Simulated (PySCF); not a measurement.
**Finite-field polarisability of Rh²⁺ (rhodium, charge +2)**

[Kr] 4d7, high-spin 4F determinant. Computed with PySCF 2.14 in aug-cc-pVTZ-PP with ECP28MDF (6s6p5d3f2g, 88 functions), with scalar relativity through the core potential. Frozen: 4s2 4p6. Energy changes in a uniform field (μhartree):

| axis | F (au) | HF | MP2 | CCSD | CCSD(T) |
| --- | --- | --- | --- | --- | --- |
| x | 0.0055 | -101.536 | -105.697 | -105.557 | -106.376 |
| x | 0.011 | -406.239 | -422.905 | -422.342 | -425.624 |
| y | 0.0055 | -101.536 | -105.697 | -105.557 | -106.376 |
| y | 0.011 | -406.239 | -422.905 | -422.342 | -425.624 |
| z | 0.0055 | -101.539 | -105.701 | -105.560 | -106.379 |
| z | 0.011 | -406.296 | -422.976 | -422.415 | -425.700 |

(1) Derive α along x at CCSD(T) from the two fields.

(2) And the mean polarisability at each level?

## Answers

(1) With ΔE = −αF²/2 − γF⁴/24, α = −(16 ΔE(F) − ΔE(2F))/(6F²) = 7.032 bohr³.

(2) HF 6.713, MP2 6.988, CCSD 6.978, CCSD(T) 7.032 bohr³.
